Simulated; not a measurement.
Results of a calculation; reference values are marked as such.
Sg, 106 electrons, occupied as [Rn] 5f14 6d4 7s2.

Level of theory: Dirac Kohn-Sham, PBE, spin-unpolarised, spherical densities, point nucleus; open shells are shared between the two j in proportion to 2j + 1; speed of light set to 205.554 atomic units (1.5 times the physical value, a model run) (a radial shooting solver on a logarithmic mesh with Libxc functionals).

Energy parts (eV):
| part | energy |
|---|---|
| total | -1024526.46 |
| kinetic | 1132309.11 |
| electron-nucleus | -2529319.96 |
| Hartree | 388162.03 |
| exchange-correlation | -15677.64 |

Orbitals (lengths in bohr, moments of r in powers of bohr; r(max) is where P^2 peaks):
orbital  occ.  eigenvalue (eV)   <1/r>    r(max)      <r>
1s1/2       2        -145540.3   122.9  0.008120  0.01291
2s1/2       2        -27013.11   30.35   0.04591  0.05335
2p1/2       2        -26220.14   30.34   0.03408  0.04399
2p3/2       4        -23587.35   25.94   0.03830  0.04888
3s1/2       2        -7134.240   11.62    0.1259   0.1346
3p1/2       2        -6749.672   11.56    0.1168   0.1265
3p3/2       4        -6129.250   10.38    0.1250   0.1350
3d3/2       4        -5467.910   10.32   0.09606   0.1159
3d5/2       6        -5317.630   10.03   0.09840   0.1186
4s1/2       2        -1950.489   5.256    0.2728   0.2835
4p1/2       2        -1766.350   5.170    0.2682   0.2805
4p3/2       4        -1594.304   4.752    0.2833   0.2961
4d3/2       4        -1274.692   4.606    0.2694   0.2881
4d5/2       6        -1235.815   4.502    0.2739   0.2930
4f5/2       6        -798.9972   4.298    0.2261   0.2728
4f7/2       8        -787.0340   4.255    0.2281   0.2751
5s1/2       2        -455.7273   2.502    0.5433   0.5647
5p1/2       2        -377.5724   2.406    0.5530   0.5800
5p3/2       4        -331.1603   2.235    0.5826   0.6125
5d3/2       4        -202.0484   2.037    0.6078   0.6572
5d5/2       6        -192.9984   1.993    0.6177   0.6689
6s1/2       2         -67.0323   1.069     1.129    1.232
6p1/2       2         -43.2252  0.9605     1.214    1.359
5f5/2       6         -38.9891   1.575    0.6864   0.8292
5f7/2       8         -37.2035   1.556    0.6925   0.8388
6p3/2       4         -35.5861  0.8832     1.296    1.462
6d3/2     1.6          -5.5928  0.5940     1.670    2.184
7s1/2       2          -5.0553  0.3565     2.956    3.502
6d5/2     2.4          -4.9246  0.5717     1.717    2.271

The highest occupied level is 6d5/2 at -4.925 eV. The density falls to 0.001 e/bohr^3 at r = 4.99 bohr.

The run behind this needed 0.22 s on one thread (processor not recorded).
